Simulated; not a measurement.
The numbers below are computed, except where a source is named.
All-electron atom: the potassium ion K4+ in [Ne] 3s2 3p2.75 4f0.25 (fractional occupations, a model configuration). Level of theory: Dirac Kohn-Sham, AM05, spin-unpolarised, spherical densities, finite nucleus; open shells are shared between the two j in proportion to 2j + 1; Fermi nuclear charge, rms radius 3.4349 fm (a radial shooting solver on a logarithmic mesh with Libxc functionals).

Normalised radial functions P(r) = r R(r) (large component), r in bohr:

r,3s1/2,4f5/2,4f7/2
0.008781,0.1333,0.0000,0.0000
0.0131,0.1815,0.0000,0.0000
0.01954,0.2361,0.0000,0.0000
0.02916,0.2848,0.0000,0.0000
0.04349,0.3012,0.0000,0.0000
0.06489,0.2427,0.0000,0.0000
0.0968,0.0651,0.0001,0.0001
0.1444,-0.2268,0.0004,0.0004
0.2172,-0.5045,0.0016,0.0016
0.324,-0.4822,0.0057,0.0057
0.4833,0.0201,0.0188,0.0188
0.721,0.7414,0.0560,0.0559
1.076,1.0393,0.1449,0.1448
1.605,0.6637,0.3063,0.3062
2.394,0.1854,0.4960,0.4959
3.571,0.0178,0.5541,0.5541
5.327,0.0004,0.3339,0.3339
7.948,0.0000,0.0754,0.0754
11.86,0.0000,0.0039,0.0039

3s1/2: eigenvalue -91.699 eV, 2 radial nodes at r = 0.107, 0.478 bohr, <r> = 1.16 bohr, 90 % of the charge inside 1.72 bohr. 4f5/2: eigenvalue -17.034 eV, 0 radial nodes, <r> = 3.65 bohr, 90 % of the charge inside 5.38 bohr. 4f7/2: eigenvalue -17.033 eV, 0 radial nodes, <r> = 3.65 bohr, 90 % of the charge inside 5.38 bohr.

Cost: the run behind this took 0.07 s of wall time on one thread (processor not recorded).
